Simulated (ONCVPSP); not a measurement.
Building the ONCV potential for Th (PBE, scalar-relativistic).

The input file (ONCVPSP 4.0.1):

```
# ATOM AND REFERENCE CONFIGURATION
# atsym  z   nc   nv     iexc    psfile
  Th 90.00   13    3        4      upf
#
#   n    l    f
    1    0    2.00
    2    0    2.00
    2    1    6.00
    3    0    2.00
    3    1    6.00
    3    2   10.00
    4    0    2.00
    4    1    6.00
    4    2   10.00
    4    3   14.00
    5    0    2.00
    5    1    6.00
    5    2   10.00
    6    0    2.00
    6    1    6.00
    6    2    1.00
#
# PSEUDOPOTENTIAL AND OPTIMIZATION
# lmax
    3
#
#   l,   rc,      ep,       ncon, nbas, qcut
    0    2.15    0.00    4    7    7.30
    1    3.20    0.00    4    8    5.10
    2    4.00    0.00    4    8    4.60
    3    2.15    0.38    5    8    4.80
#
# LOCAL POTENTIAL
# lloc, lpopt,  rc(5),   dvloc0
    3    5    2.15    0.00
#
# VANDERBILT-KLEINMAN-BYLANDER PROJECTORs
# l, nproj, debl
    0    3    2.70
    1    2    1.00
    2    3    3.00
    3    0    1.00
#
# MODEL CORE CHARGE
# icmod, fcfact, rcfact
    3    3.25    1.15
#
# LOG DERIVATIVE ANALYSIS
# epsh1, epsh2, depsh
   -4.00    5.00    0.02
#
# OUTPUT GRID
# rlmax, drl
    6.00    0.01
#
# TEST CONFIGURATIONS
# ncnf
    4
# nvcnf
#   n    l    f
    4
    6    0    2.00
    6    1    6.00
    6    2    2.00
    7    0    2.00
#
    4
    6    0    2.00
    6    1    6.00
    6    2    2.00
    7    0    1.00
#
    3
    6    0    2.00
    6    1    6.00
    6    2    2.00
#
    4
    6    0    2.00
    6    1    6.00
    6    2    2.00
    5    3    1.00
#
```

Command:

```bash
oncvpsp.x < Th.dat > Th.out
```

Output (shortened: citation, most of the input echo, consistency checks and plot data are left out):

```
[... start of the log left out ...]
    5    1    6.00    -7.8347627E+00
    5    2   10.00    -4.1700647E+00
    6    0    2.00    -2.5055872E+00
    6    1    6.00    -1.6620346E+00
    6    2    1.00    -8.4059150E-01

Reference configufation results
  iterations    21
  all-electron total energy (Ha)   -2.64462200D+04

Begin loop to  construct optimized pseudo wave functions
and semi-local pseudopoentials for all angular momenta

WARNING wellstate: moderately localized bound state found for n= 7 l=  0
WARNING scattering state with energy  0.05000000
WARNING will be used for the first projector

   Wellstate for l =  0  n =  8
     eigenvalue =   0.0500
     asymptotic potential =   0.5500
     half-point radius =  3.6864

   Wellstate for l =  0  n = 10
     eigenvalue =   2.7500
     asymptotic potential =   3.2500
     half-point radius =  4.2474

Calculating optimized projector #   1

 for l=   0

    Fraction of norm inside rc  0.898603
    Optimizing pswf for qcut=   7.30 a_B^-1,  ecut=  26.62 Ha
    Residual kinetic energy error=  8.89D-08 Ha
 ERROR pspot:  first pseudo wave function has node,          program will stop
 ERROR pspot: try changing psp parameters for this l
```

The run stopped because the optimised pseudo-wave of the first projector has a node, so the radial equation cannot be inverted for a potential.

The run took about 0.39 s on one core of a shared server CPU.
